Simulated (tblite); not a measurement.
Compound: C₆H₄NO₂P.
SMILES with atom numbers: `[CH3:1][C:2](=[O:3])[c:4]1[p:5][cH:6][o:7][c:8]1[C:9]#[N:10]` (hydrogens: H11, H12, H13 on C1; H14 on C6)

A start from a force field or distance geometry was refined with GFN2-xTB geometry optimisation, gas phase in tblite. Values at the start:

```json
{"coordinate": "C1–C2", "start": "1.475 Å"}
{"coordinate": "C1–H11", "start": "1.116 Å"}
{"coordinate": "C2=O3", "start": "1.259 Å"}
{"coordinate": "C2–C4", "start": "1.465 Å"}
{"coordinate": "C4–P5", "start": "1.883 Å"}
{"coordinate": "C4–C8", "start": "1.370 Å"}
{"coordinate": "P5–C6", "start": "1.866 Å"}
{"coordinate": "C6–O7", "start": "1.257 Å"}
{"coordinate": "C6–H14", "start": "1.103 Å"}
{"coordinate": "O7–C8", "start": "1.268 Å"}
{"coordinate": "C8–C9", "start": "1.462 Å"}
{"coordinate": "C9≡N10", "start": "1.164 Å"}
{"coordinate": "C1–C2–O3", "start": "118.6°"}
{"coordinate": "C1–C2–C4", "start": "122.8°"}
{"coordinate": "C2–C4–P5", "start": "126.2°"}
{"coordinate": "C4–C8–C9", "start": "120.0°"}
{"coordinate": "P5–C4–C8", "start": "105.0°"}
{"coordinate": "P5–C6–O7", "start": "107.1°"}
{"coordinate": "C6–O7–C8", "start": "123.0°"}
{"coordinate": "O7–C8–C9", "start": "122.6°"}
```

Task: How do these coordinates change at the GFN2-xTB level?

Result: 
```json
{"coordinate": "P5–C6", "GFN2-xTB (Å or °)": "1.718", "change": "-0.148"}
{"coordinate": "C4–P5", "GFN2-xTB (Å or °)": "1.778", "change": "-0.105"}
{"coordinate": "C6–O7", "GFN2-xTB (Å or °)": "1.332", "change": "+0.075"}
{"coordinate": "O7–C8", "GFN2-xTB (Å or °)": "1.338", "change": "+0.070"}
{"coordinate": "C8–C9", "GFN2-xTB (Å or °)": "1.407", "change": "-0.055"}
{"coordinate": "C2=O3", "GFN2-xTB (Å or °)": "1.211", "change": "-0.048"}
{"coordinate": "C1–H11", "GFN2-xTB (Å or °)": "1.087", "change": "-0.029"}
{"coordinate": "C6–H14", "GFN2-xTB (Å or °)": "1.076", "change": "-0.027"}
{"coordinate": "C1–C2", "GFN2-xTB (Å or °)": "1.501", "change": "+0.026"}
{"coordinate": "C9≡N10", "GFN2-xTB (Å or °)": "1.147", "change": "-0.017"}
{"coordinate": "C4–C8", "GFN2-xTB (Å or °)": "1.384", "change": "+0.014"}
{"coordinate": "C2–C4", "GFN2-xTB (Å or °)": "1.470", "change": "+0.005"}
{"coordinate": "C6–O7–C8", "GFN2-xTB (Å or °)": "111.6", "change": "-11.4"}
{"coordinate": "P5–C6–O7", "GFN2-xTB (Å or °)": "116.8", "change": "+9.7"}
{"coordinate": "C2–C4–P5", "GFN2-xTB (Å or °)": "117.8", "change": "-8.4"}
{"coordinate": "C4–C8–C9", "GFN2-xTB (Å or °)": "128.1", "change": "+8.1"}
{"coordinate": "P5–C4–C8", "GFN2-xTB (Å or °)": "111.0", "change": "+6.0"}
{"coordinate": "C1–C2–O3", "GFN2-xTB (Å or °)": "123.6", "change": "+5.0"}
{"coordinate": "O7–C8–C9", "GFN2-xTB (Å or °)": "117.8", "change": "-4.8"}
{"coordinate": "C1–C2–C4", "GFN2-xTB (Å or °)": "118.3", "change": "-4.5"}
```

The energy falls by 111.0 kJ/mol over 40 L-BFGS steps, the largest force on an atom goes from 5.53 to 0.008 eV/Å, and the atoms move by 0.138 Å rms after alignment. The bond that changes most is P5–C6 (ends: phosphorus bonded to 2 C; aromatic CH next to a ring oxygen), which shortens by 0.148 Å. Bonds longer at the end by more than 0.005 Å: 5 of 14; shorter: 8. Rotational constants go from 1503, 1213, 674.5 to 1445, 1306, 689.0 MHz.

Hardware: one thread, Arm Neoverse V2, on a shared host.

Its GFN2-xTB frequencies are all real (lowest 39 cm⁻¹). One conformer, not necessarily the lowest.

Shape of the structure used: `[CH3:1][C:2](=[O:3])[c:4]1[p:5][cH:6][o:7][c:8]1[C:9]#[N:10]`: C1–C2–C4–P5 180°.

All values are computed, not measured.
